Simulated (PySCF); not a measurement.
One entry of a table of gas-phase calculations, keyed by method. Lists by class give the value and the number of equivalent atoms.

```json
{
 "formula": "CH8ClO2Si3",
 "smiles": "[SiH2]CO[SiH2]O[SiH2]Cl",
 "charge": 0,
 "multiplicity": 2,
 "geometry_level": "GFN2-xTB",
 "atoms_angstrom": [
  ["Si", -2.803, 0.62, 0.833],
  ["C", -1.876, -1.001, 0.463],
  ["O", -0.51, -0.74, 0.196],
  ["Si", 0.183, -0.21, -1.153],
  ["O", 1.757, -0.1, -0.792],
  ["Si", 2.971, 0.262, 0.198],
  ["Cl", 2.763, 2.146, 0.841],
  ["H", -3.04, 1.401, -0.377],
  ["H", -2.178, 1.374, 1.91],
  ["H", -1.894, -1.683, 1.318],
  ["H", -2.319, -1.528, -0.388],
  ["H", 0.126, -1.188, -2.232],
  ["H", -0.278, 1.121, -1.542],
  ["H", 2.949, -0.621, 1.355],
  ["H", 4.146, 0.157, -0.653]
 ],
 "electronic_structure_code": "PySCF",
 "results": {
  "GFN2-xTB geometry": {
   "point_group": "C1",
   "rotational_constants_GHz": [2.017, 0.557, 0.476]
  },
  "UKS B3LYP, pcH-1 on C Cl H O Si, non-relativistic, mean-field spin-orbit, GIAO": {
   "g_iso": 2.00326,
   "g_tensor": [2.00209, 2.00333, 2.00438],
   "s2": 0.752,
   "a_iso_by_class_MHz": [
    ["29Si", -374.3, 1],
    ["13C", 38.8, 1],
    ["17O", -28.3, 1],
    ["1H", 20.8, 2],
    ["1H", -1.5, 2]
   ],
   "spin_populations_mulliken_by_atom": [0.99, 0.0, 0.03, 0.0, 0.0, 0.0, 0.0, -0.01, -0.01, 0.0, 0.0, 0.0, 0.0, 0.0, 0.0]
  }
 }
}
```

The rotational constants make it an asymmetric top with κ = (2B − A − C)/(A − C) = -0.90, nearer the prolate limit (−1). g_iso is shifted by about +940 ppm from the free-electron value 2.002319; the principal values span 0.0023.

Hyperfine couplings depend on the geometry, which wasn't re-optimised at a DFT level. Couplings of like nuclei are plain means over topologically equivalent atoms, as if these changed places fast (by rotation of a methyl-like group, say); in this geometry the members of some sets differ.

Shape of the structure used: `[SiH2:1][CH2:2][O:3][SiH2:4][O:5][SiH2:6][Cl:7]`: Si1–C2–O3–Si4 -80°, C2–O3–Si4–O5 179°, O3–Si4–O5–Si6 -40°, Si4–O5–Si6–Cl7 -54°.

One conformer stands for the species.

Time and hardware: the PySCF run behind this (15 atoms in its input) took 2.2 min on one thread of Arm Neoverse V1, with a peak memory of 1 GiB. The host was shared, so the time is rough.
